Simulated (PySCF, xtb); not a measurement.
In(H)(F)2(OH2) (F2H3InO), SMILES O.[F][InH][F] (of its parts, which are bonded in the computed structure), neutral, multiplicity 1.

GFN2-xTB run with xtb at its own geometry gives an orbital gap of 4.59 eV and a dipole moment of 2.83 D.

The structure is a stationary point at PBE0-D3(BJ)/def2-SVP. The def2 effective core potentials stand for the cores of In; spin–orbit coupling is left out.

**Question.** What does PySCF with ωB97X/def2-TZVP give? (Estimate from the structure and the level; the computed values follow.)

**Answer.** gap 12.93 eV (levels -12.18 and 0.75 eV), dipole 2.02 D.
